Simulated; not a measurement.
**Interaction energy ladder**

The pair of K⁺ (SMILES [K+], atom 1) and CH2F2 (SMILES FCF, atoms 2–6), both closed shells, in one local arrangement (a lower one may exist), relaxed at PBE0-D4/def2-TZVP:

```
6
angstrom
K -0.0163 0.0222 -2.7510
F -0.4426 0.9965 -0.1716
C 0.0038 -0.0052 0.6458
F 0.4405 -0.9935 -0.1928
H 0.8448 0.3618 1.2330
H -0.8303 -0.3816 1.2369
```

Computed with an electronic-structure code (basis: def2-TZVPPD, with def2-QZVPPD for the basis limit); correlated methods freeze the cores. The outer core shell of Li, Na, Mg and K is correlated. The def2 sets are not built for correlating such inner shells, so the correlated values are less sure here. B3LYP uses VWN-RPA correlation. Extrapolation: Hartree–Fock as exp(−7.88 √X), correlation as X^−2.97. Interaction energies count from these two fragments, frozen as in the pair, with the counterpoise correction; negative means bound.

**Question.** What is the interaction energy by CCSD(T) at an estimated basis limit (MP2 extrapolated from triple and quadruple zeta, plus CCSD(T) − MP2 in triple zeta)? (To be estimated.)

**Answer.** Computed: -14.40 kcal/mol. Hartree–Fock alone gives -13.57 kcal/mol at the basis limit. It counts from the two fragments frozen as in the pair.

The same quantity by other methods in triple zeta, and each one's difference from that estimate:
```csv
method,E_int (kcal/mol),difference
PBE-D4,-13.34,1.06
revPBE-D4,-12.13,2.26
BLYP-D4,-13.20,1.19
r2SCAN-D4,-13.83,0.57
B97M-V,-13.82,0.57
PBE0-D4,-13.86,0.54
B3LYP-D4,-14.01,0.39
HSE06-D4,-13.86,0.54
wB97X-V,-14.25,0.14
wB97M-V,-14.23,0.17
B2PLYP,-13.66,0.74
HF,-13.55,0.85
MP2,-13.73,0.66
CCSD,-13.70,0.70
CCSD(T),-13.64,0.76
```
Differences are method less estimate.

Energy to bend the free fragments (PBE0-D4 minima) into their shapes in the pair, CCSD(T)/def2-TZVPPD: CH2F2 0.27 kcal/mol. This must be added to the interaction energy to get the binding energy from relaxed fragments.

Basis-set superposition shift (counterpoise-corrected less uncorrected): CCSD(T) 1.01; MP2 0.93; HF 0.09; PBE0-D4 0.16; wB97M-V 0.15 kcal/mol.

No T1 diagnostic of these runs exceeds 0.013.

For scale, one of the runs: CCSD(T)/def2-TZVPPD, 187 basis functions, launched by `dft run in.yaml --threads 4 --pin off --events-out ev --progress --plain --max-ram 9574MiB`. The run took 49 s on 4 CPU threads of an Arm Neoverse V1 (shared host), with 2.2 GiB of host memory at its peak.
